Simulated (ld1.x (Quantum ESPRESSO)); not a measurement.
PBE TM dataset for Ga (Z = 31), scalar-relativistic all-electron reference.

Ga, norm-conserving Troullier–Martins (Kleinman–Bylander form), made with ld1.x (Quantum ESPRESSO) 7.5 (PBE, scalar-relativistic). Core [Ar], reference 3d10 4s1.5 4p1.5. Waves: 4s (bound): rc 1.30 bohr; 4p (bound): rc 2.55 bohr; 3d (bound): rc 0.85 bohr. Local part: all-electron potential smoothed inside 1.70 bohr (lloc = -2). Core correction: none.

All-electron outer shells of the reference configuration (PBE, scalar-relativistic, ld1.x):

| shell | level (eV) | outermost node (bohr) | outermost maximum (bohr) |
| --- | --- | --- | --- |
| 3s | -149.12 | 0.27 | 0.56 |
| 3p | -99.85 | 0.24 | 0.56 |
| 3d | -20.12 | – | 0.53 |
| 4s | -9.52 | 0.81 | 1.87 |
| 4p | -2.98 | 0.87 | 2.50 |

Q: Does the generator finish with these settings?

A: Yes, a potential is produced and its reference levels are reproduced.

Q: Estimate the cutoffs (Ry, on a coarse ladder) from which the occupation-weighted sum of valence levels, in a spherical-Bessel basis at the reference potential, stays within 10 and 1 mRy of its value at 400 Ry.

A: 300 Ry and over 300 Ry.

Q: Does the potential have ghost states?

A: No extra level below or beside the all-electron valence levels (s, p, d, f tested).

Q: Which valence shell sets the plane-wave cutoff?

A: 3d: its level needs 300 Ry to come within 1 mRy, against 90 Ry for 4s.

Q: Tests: 3d10 4s2 4p1; 3d10 4s2 4p0; 3d10 4s1 4p0; 3d9 4s0 4p0; 3d9 4s2 4p1; 3d10 4s2 4p1.3; 3d10 4s0 4p3. Which has the largest error in its energy relative to the reference configuration, and how large is it?

A: 3d9 4s2 4p1, with -258 meV (all-electron minus pseudo) on +24.47 eV.

Cost: the calculation behind this took 2.1 s (wall time) on one thread (processor not recorded).
